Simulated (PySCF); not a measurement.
**Spin-orbit coupling and the electron affinity along the 6p block**

Two-component X2C-1e calculated with PySCF 2.14: MP2 on generalised Hartree-Fock spinors (GMP2), with spin-orbit coupling off and on (screened by Boettger's factors); no Breit or QED terms. Values in eV; the references (photodetachment measurements) lie between the lowest levels. Elements whose determinants are no pure J levels are left out.

| element | configurations | spin-free | with spin-orbit | shift | reference |
| --- | --- | --- | --- | --- | --- |
| Tl (x2c-TZVPall-2c with one added diffuse shell each of s, p, d, f type, [Kr] 4d10 4f14 frozen) | [Xe] 4f14 5d10 6s2 6p2 → [Xe] 4f14 5d10 6s2 6p1 | 0.306 | 0.170 | -0.135 | 0.320 |
| Pb (x2c-TZVPall-2c with one added diffuse shell each of s, p, d, f type, [Kr] 4d10 4f14 frozen) | [Xe] 4f14 5d10 6s2 6p3 → [Xe] 4f14 5d10 6s2 6p2 | 1.286 | 0.434 | -0.852 | 0.357 |
| Bi (x2c-TZVPall-2c with one added diffuse shell each of s, p, d, f type, [Kr] 4d10 4f14 frozen) | [Xe] 4f14 5d10 6s2 6p4 → [Xe] 4f14 5d10 6s2 6p3 | 0.569 | 0.811 | 0.243 | 0.942 |
| Po (x2c-TZVPall-2c with one added diffuse shell each of s, p, d, f type, [Kr] 4d10 4f14 frozen) | [Xe] 4f14 5d10 6s2 6p5 → [Xe] 4f14 5d10 6s2 6p4 | 1.778 | 1.347 | -0.432 | n/a |
| At (x2c-TZVPall-2c with one added diffuse shell each of s, p, d, f type, [Kr] 4d10 4f14 frozen) | [Rn] → [Xe] 4f14 5d10 6s2 6p5 | 3.069 | 2.337 | -0.732 | 2.416 |

The largest shift is at Pb, -0.852 eV, where spin-orbit coupling lowers the species with fewer electrons by more than the one with more (starting occupations 6p1/2^2 6p3/2^1 and 6p1/2^2).

What remains against the references is mostly the basis and correlation beyond MP2.
